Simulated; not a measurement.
Al(CH2SiH3)3 (C3H15AlSi3), relaxed as a singlet with RKS PBE0-D4/def2-SVP, starting from the GFN2-xTB geometry. Force threshold 0.02 eV/Å.

Start:

Cartesian coordinates in Å:
```
Al 0.045 0.361 0.107
C 1.733 -0.170 1.029
Si 2.139 -2.018 0.844
H 2.592 0.402 0.657
H 1.658 0.056 2.102
H 0.999 -2.832 1.290
H 2.427 -2.343 -0.559
H 3.316 -2.385 1.645
C -0.022 0.491 -1.884
Si 0.381 2.217 -2.569
H 0.677 -0.224 -2.338
H -1.021 0.210 -2.245
H -0.572 3.206 -2.044
H 1.734 2.620 -2.164
H 0.309 2.242 -4.036
C -1.618 0.677 1.165
Si -2.579 -0.929 1.496
H -1.403 1.150 2.131
H -2.283 1.367 0.628
H -2.919 -1.581 0.224
H -1.767 -1.856 2.294
H -3.827 -0.663 2.226
```

Q: Estimate the energy that the relaxation releases and the steps that it takes.

A: 3.3 kcal/mol, in 10 steps; 45 s on 4 threads of Arm Neoverse V2 on a shared host. The force fell under the threshold at step 7, but the optimiser went on. No frequencies were taken in this run, so the end may be a saddle point.

Q: Does the start keep its bonding?

A: By distances, no bond broke or formed. The bond that changes most is Al1–C16, from 2.00 to 1.95 Å (atoms count from 1).

Q: Predict the relaxed structure.

A: 
```xyz
22

Al    0.024    0.338    0.097
C     1.688   -0.159    0.996
Si    2.124   -1.975    0.832
H     2.520    0.419    0.552
H     1.638    0.094    2.069
H     1.032   -2.833    1.394
H     2.279   -2.339   -0.614
H     3.397   -2.337    1.533
C    -0.006    0.474   -1.854
Si    0.401    2.180   -2.510
H     0.723   -0.237   -2.282
H    -1.008    0.196   -2.228
H    -0.574    3.189   -1.984
H     1.765    2.602   -2.054
H     0.376    2.259   -4.005
C    -1.611    0.654    1.120
Si   -2.581   -0.904    1.501
H    -1.368    1.140    2.082
H    -2.271    1.336    0.555
H    -2.921   -1.628    0.233
H    -1.764   -1.837    2.340
H    -3.862   -0.633    2.227
```
Bond lengths: 3 × C–Si 1.87 Å; 3 × Al–C 1.95 to 1.96 Å; 9 × H–Si 1.50 Å; 6 × C–H 1.10 to 1.11 Å.
